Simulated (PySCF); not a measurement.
**`CB(C)/C=C/F`, C$_{4}$H$_{8}$BF**

Geometry:
```csv
atom,x (Å),y (Å),z (Å)
C1,-1.145,-1.334,0.787
B2,-0.321,-0.181,0.102
C3,-1.024,1.085,-0.533
C4,1.230,-0.319,0.098
C5,2.029,0.598,-0.456
F6,3.350,0.502,-0.471
H7,-2.238,-1.233,0.716
H8,-0.852,-2.316,0.375
H9,-0.872,-1.383,1.857
H10,-0.734,1.998,0.017
H11,-0.705,1.250,-1.576
H12,-2.122,1.026,-0.521
H13,1.730,-1.183,0.552
H14,1.686,1.514,-0.949
```

Computed, not measured: quadratic response CAM-B3LYP/def2-TZVPD first hyperpolarisability, Taylor convention, gas phase in PySCF. Geometry: PBE0-D3(BJ)/def2-SVP.

Give the tensor of the second harmonic β(−2ω;ω,ω) at 1907 nm in the axes of these coordinates.

In au, Taylor convention; rows are the first index (the induced dipole):
|  | xx | yy | zz | xy | xz | yz |
| --- | --- | --- | --- | --- | --- | --- |
| x | +322.4 | -9.4 | +9.5 | +36.2 | -32.4 | +11.7 |
| y | +38.0 | +12.3 | -0.5 | -9.1 | +11.1 | +3.9 |
| z | -33.4 | +3.8 | -14.0 | +11.2 | +9.3 | -0.7 |

Norm of βᵢ = ⅓ Σⱼ (βᵢⱼⱼ + βⱼᵢⱼ + βⱼⱼᵢ): 329.0 au, hyper-Rayleigh value 137.9 au.

Timing: the PySCF run behind this (14 atoms in its input) took 55 s of wall time on one thread of Arm Neoverse V2, with a peak memory of 1.1 GiB. The host was shared with other jobs, which can slow a run.
